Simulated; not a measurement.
`C[O][Ge]([OH])([SiH3])[Cl]` + `C/N=C(\C)[SiH3]` → `C/C([SiH3])=N\[SiH3]` + `C[O][Ge]([CH3])([OH])[Cl]`  (redistribution)

Isolated molecules relaxed with PBE0-D4/def2-TZVP; ΔE leaves out vibrations. CCSD(T)/CBS is the MP2 limit (def2-TZVPP, def2-QZVPP) plus CCSD(T) − MP2 in def2-TZVPP, frozen cores. Double bonds are as drawn, so ΔE can hold a change between cis and trans. Functionals use def2-TZVPP. B3LYP here is the variant with VWN-RPA as its local correlation; programs differ in this. For Ge outer-core shells are correlated without core-valence functions, which leaves a few kJ/mol of doubt a bond. Scalar relativity is left out up to krypton. One conformer a species, not always the lowest.

Problem. Is it downhill or uphill in electronic energy at CCSD(T)/CBS, and by how much? (An estimate is asked.)

Solution. Computed: Downhill: ΔE = -85.7 kJ/mol.

Problem. What do these levels give: B3LYP-D4, B2PLYP, PBE, PBE0, B3LYP, HF/def2-TZVPP, MP2/def2-TZVPP, CCSD/def2-TZVPP, HF/def2-QZVPP, SCS-MP2/def2-QZVPP, HF/CBS(def2), CCSD/CBS(def2)? (An estimate is asked.)

Solution. Computed: B3LYP-D4 -81.7, B2PLYP -86.7, PBE -68.8, PBE0 -75.3, B3LYP -81.4, HF/def2-TZVPP -97.5, MP2/def2-TZVPP -93.6, CCSD/def2-TZVPP -87.2, HF/def2-QZVPP -98.2, SCS-MP2/def2-QZVPP -92.5, HF/CBS(def2) -98.3, CCSD/CBS(def2) -87.4 kJ/mol.

Largest T1 diagnostic among the species: 0.013.

From PBE to PBE0 (25 % exact exchange), in def2-TZVPP and without D4, ΔE moves by −6.4 kJ/mol. In def2-TZVPP, CCSD(T) changes the Hartree–Fock value by +12.0 kJ/mol (the triples alone add +1.7 kJ/mol) and MP2 changes it by +3.9 kJ/mol.

Wall times of runs on species here (13 to 14 atoms): PBE0-D4/def2-TZVPP single point (4 runs), 2.1 to 10 s each on 2 to 4 threads, plus one NVIDIA H100 GPU for 2 of the runs; CCSD(T)/def2-TZVPP single point (4 runs), 9 s to 4.8 min each on 2 to 4 threads, plus one NVIDIA H100 GPU for 2 of the runs. They ran on various AMD EPYC, Arm Neoverse and Intel Xeon processors. The hosts and some GPUs were shared, so the times are rough. The program was a development build.
